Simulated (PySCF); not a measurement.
A species of formula C7H9Cl has this rotational fingerprint, computed with PBE0/def2-SVPD in PySCF (dipole) on a GFN2-xTB geometry, gas phase:

```
Rotational constants : A = 1850, B = 1461, C = 1003 MHz
Dipole components    : |μa| = 1.16 D, |μb| = 0.31 D, |μc| = 0.97 D
Inertial defect      : -114.97 u·Å²
κ                    : 0.08
```

Question: Which structure is it? (One computed conformer of each.)
A. `C1[C@H]2C=C(Cl)[C@@H](C1)C2`
B. `[CH2:1]=[CH:2]/[CH:3]=[C:4]1/[CH2:5][CH2:6][C@@H:7]1[Cl:8]` with C1–C2–C3–C4 179°
C. `[Cl:1][CH2:2][C@@:3]12[CH2:4][CH:5]=[CH:6][C@@H:7]1[CH2:8]2` with Cl1–C2–C3–C4 70°
D. `[CH3:1][C:2]1=[CH:3][C:4]([Cl:5])=[CH:6][CH2:7][CH2:8]1` with C2–C3–C4–Cl5 -166°, C4–C6–C7–C8 -32°, C6–C7–C8–C2 45°, C1–C2–C8–C7 151°
E. `[CH3:1][C:2]1=[CH:3][CH2:4][CH:5]=[CH:6][C@H:7]1[Cl:8]` with C2–C3–C4–C5 11°, C3–C4–C5–C6 -11°, C5–C6–C7–Cl8 -103°, C1–C2–C7–C6 166°
F. `[CH2:1]=[CH:2][C:3](/[CH:4]=[CH:5]\[Cl:6])=[CH:7]/[CH3:8]` with C1–C2–C3–C4 2°, C2–C3–C4–C5 80°

Answer: F. It is C=CC(/C=C\Cl)=C/C, an asymmetric top, point group C1. The candidates at the same level (rigid rotor, commonest isotopes):

```tsv
SMILES	A (MHz)	B (MHz)	C (MHz)	μa (D)	μb (D)	μc (D)	Δ (u·Å²)	point group	rotor
C=CC(/C=C\Cl)=C/C	1850	1461	1003	1.16	0.31	0.97	-114.97	C1	asymmetric top
C=C/C=C1/CC[C@@H]1Cl	2453	1217	855.9	0.07	2.08	0.63	-31.01	C1	asymmetric top
CC1=CC(Cl)=CCC1	3049	1169	870.4	2.62	0.70	0.06	-17.59	C1	asymmetric top
ClC[C@@]12CC=C[C@@H]1C2	4157	1093	978.9	1.78	0.60	0.85	-67.79	C1	near-prolate asymmetric top
ClC1=C[C@@H]2CC[C@H]1C2	3640	1307	1236	1.97	0.03	0.10	-116.56	C1	near-prolate asymmetric top
CC1=CCC=C[C@H]1Cl	2226	1674	1132	2.12	0.85	0.79	-82.38	C1	asymmetric top
```

`CC1=CC(Cl)=CCC1` has A 65 % too high; `C=C/C=C1/CC[C@@H]1Cl` has A 33 % too high; `ClC[C@@]12CC=C[C@@H]1C2` has A 125 % too high; `ClC1=C[C@@H]2CC[C@H]1C2` has A 97 % too high; `CC1=CCC=C[C@H]1Cl` has A 20 % too high. No structure here is proved a minimum.

Cost: 6 timed runs behind this (TDDFT PBE0/def2-SVPD; inputs of 17 atoms) needed 21 s to 1.8 min of wall time each (median 54 s), on one thread of various AMD EPYC, Arm Neoverse and Intel Xeon processors (where recorded). Some hosts were shared, so the times are rough.
